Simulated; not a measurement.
Reactions of `C[CH2][Al]([CH3])[OH]`.

Gas-phase electronic energies from the program, PBE0-D4/def2-TZVP geometries. CCSD(T)/CBS is the MP2 limit (def2-TZVPP, def2-QZVPP) plus CCSD(T) − MP2 in def2-TZVPP, frozen cores. This one scheme is used for every species. DFT in def2-TZVPP. For Br, Ga, Ge outer-core shells are correlated without core-valence functions, which leaves a few kJ/mol of doubt a bond. Scalar relativity is left out up to krypton. One conformer a species, not always the lowest.

| reaction | r2SCAN-D4 (kJ/mol) | PBE-D4 (kJ/mol) | CCSD(T)/CBS(def2) (kJ/mol) |
| --- | --- | --- | --- |
| `C[CH2][Al]([CH3])[OH]` + `CNN` → `CN(C)N` + `C[CH2][AlH][OH]` | 57 | 55 | 56 |
| `C[CH2][Al]([CH3])[OH]` + `[NH2][GeH3]` → `C[NH][GeH3]` + `[CH3][Al]([CH3])[OH]` | 21 | 20 | 22 |
| `C[CH2][Al]([CH3])[OH]` + `CCCCS` → `CCCCSC` + `[CH3][Al]([CH3])[OH]` | -17 | -17 | -14 |
| `C[CH2][Al]([CH3])[OH]` + H–F → `[CH3][Al]([OH])[F]` + ethane | -214 | -199 | -208 |
| `C[CH2][Al]([CH3])[OH]` + `[OH][Ga]([OH])[Br]` → `C[O][Ga]([OH])[Br]` + `C[CH2][AlH][OH]` | 106 | 103 | 106 |
| `C[CH2][Al]([CH3])[OH]` + `CCCS` → `CCCSCC` + `[CH3][AlH][OH]` | 29 | 27 | 26 |
| `C[CH2][Al]([CH3])[OH]` + H₂O → `[CH3][Al]([OH])[OH]` + ethane | -159 | -146 | -154 |

Largest T1 diagnostic: 0.012, for `C[O][Ga]([OH])[Br]`.

Wall-clock times of runs on species here: PBE0-D4/def2-TZVP vibrational analysis (15 runs), 0.8 s to 9.2 min each. They ran on 2 to 4 threads of AMD EPYC 9R45 or Arm Neoverse V1 (where recorded), plus one NVIDIA H100 GPU for one of the runs. Some shared hosts and GPUs; development build.
